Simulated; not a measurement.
Consider the isomerisation: `OB[SiH]1C[SiH2]1` → `B1C[SiH2][SiH2]O1`.

Gas-phase electronic energies from the program, PBE0-D4/def2-TZVP geometries. CCSD(T)/CBS is the MP2 limit (def2-TZVPP, def2-QZVPP) plus CCSD(T) − MP2 in def2-TZVPP, frozen cores. DFT in def2-TZVPP. B3LYP here is the variant with VWN-RPA as its local correlation; programs differ in this. Each species was taken in one conformer, which may not be the lowest.

`OB[SiH]1C[SiH2]1`:

```xyz
12

O    -1.352    0.504    1.892
B    -0.262   -0.299    1.897
Si    0.880   -0.317    0.258
C     0.516    0.981   -1.096
Si   -0.181   -0.651   -1.719
H    -1.893    0.425    2.682
H    -0.042   -1.007    2.846
H     2.295   -0.754    0.357
H    -0.192    1.757   -0.814
H     1.373    1.386   -1.629
H     0.514   -1.257   -2.880
H    -1.656   -0.768   -1.795
```

`B1C[SiH2][SiH2]O1`:

```xyz
12

B    -1.228    0.196    0.933
C    -0.582    1.211   -0.096
Si    1.040    0.499   -0.752
Si    0.521   -1.625    0.083
O    -0.793   -1.090    0.991
H    -2.126    0.504    1.668
H    -1.292    1.292   -0.932
H    -0.499    2.222    0.312
H     2.229    1.105   -0.093
H     1.206    0.607   -2.226
H     0.041   -2.639   -0.893
H     1.482   -2.282    1.005
```

```csv
level,ΔE (kJ/mol),difference from CCSD(T)/CBS
r2SCAN-D4,-219.0,11.5
B3LYP-D4,-228.8,1.7
B2PLYP,-230.0,0.5
PBE,-199.0,31.5
PBE0,-214.8,15.7
HF/def2-TZVPP,-262.7,-32.2
MP2/def2-TZVPP,-233.4,-2.9
HF/def2-QZVPP,-264.4,-33.9
SCS-MP2/def2-QZVPP,-240.0,-9.5
CCSD/CBS(def2),-236.5,-6.0
CCSD(T)/CBS,-230.5,0
```

Largest T1 diagnostic among the species: 0.015.

In def2-TZVPP, CCSD(T) changes the Hartree–Fock value by +33.8 kJ/mol (the triples alone add +6.0 kJ/mol) and MP2 changes it by +29.3 kJ/mol. From PBE to PBE0 (25 % exact exchange), in def2-TZVPP and without D4, ΔE moves by −15.8 kJ/mol.

CCSD(T)/CBS has its own doubt, a few kJ/mol and more with outer-core shells, so smaller differences from it don't rank the levels.

Wall-clock times of runs on species here (12 atoms): PBE0-D4/def2-TZVPP single point (2 runs), 1.9 to 3 s each; r2SCAN-D4/def2-TZVPP single point (2 runs), 2.6 to 4.7 s each; B3LYP-D4/def2-TZVPP single point (2 runs), 3.1 to 5 s each; MP2/def2-QZVPP single point (2 runs), 15 to 24 s each; PBE0-D4/def2-TZVP relaxation (2 runs), 22 to 28 s each; CCSD(T)/def2-TZVPP single point (2 runs), 46 s to 2.5 min each. They ran on 4 threads of Arm Neoverse V2 or Intel Xeon 6975P-C. The hosts were shared with other jobs. The program was a development build.
